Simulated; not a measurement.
The same path of GaH5N2O + H2 (11 atoms, charge 0, multiplicity 1) was run twice with different band settings. Lost on the way: H10–H11. Made: Ga1–H10, O2–H11.

Level of theory: RKS revPBE-D4/def2-SVP.

Relaxed end points:

```xyz
11
Properties=species:S:1:pos:R:3
Ga -0.035 -0.244 -0.227
O 0.097 -0.067 1.582
H -0.777 0.022 2.001
N 1.566 -0.115 -1.119
H 1.663 -0.547 -2.041
H 2.412 -0.289 -0.568
N -1.685 -0.214 -1.056
H -2.479 -0.615 -0.547
H -1.728 -0.528 -2.031
H 0.065 3.110 1.996
H 0.141 2.350 1.906
```

```xyz
11
Properties=species:S:1:pos:R:3
Ga 0.192 0.880 -0.309
O -0.118 0.083 1.784
H -0.962 -0.188 1.274
N 1.587 -0.039 -1.119
H 1.558 -1.062 -1.071
H 2.538 0.261 -0.882
N -1.508 -0.028 -0.403
H -1.539 -0.841 -1.032
H -2.313 0.561 -0.648
H 0.209 2.439 -0.083
H -0.407 0.797 2.383
```

Common settings: spring 5.0 eV/Å²; optimiser quadratic models (default); start path through a guess of the saddle point; force threshold 0.05 eV/Å; iteration limit 60; end points relaxed.

| run | movable images | climbing image |
| --- | --- | --- |
| 1 | 5 | yes |
| 2 | 4 | no |

(1) What does each run give, and how far can it be trusted?

Answers

(1) Run 1: converged after 19 iterations, highest image 0.950 eV above the first end. A vibrational analysis at the climbing image gives one clearly imaginary mode, 1021i cm⁻¹: a first-order saddle point.
Run 2: converged after 12 iterations, highest image 0.313 eV above the first end. No image climbed, so the highest image needn't sit at the top of the path. A band with more images between the same ends climbed to 0.95 eV, so this one has probably stepped over the top.
The orbitals stay closed-shell, which can raise the energy where a bond breaks towards radicals; this wasn't checked here.

Wall times: revPBE-D4/def2-SVP relaxation (2 runs, 11 atoms), 17 to 18 s each; revPBE-D4/def2-SVP vibrational analysis, 48 s; revPBE-D4/def2-SVP path search (2 runs, 11 atoms), 58 s to 1.7 min each. They ran on 4 threads of Arm Neoverse V2. Launch command: `dft run input.yaml --threads 4 --pin off --max-ram 5120MiB --backend cpu --events-out ev --progress --plain --runs-dir out`. Each time covers all that its run computed. The hosts were shared with other jobs. The program was a development build.
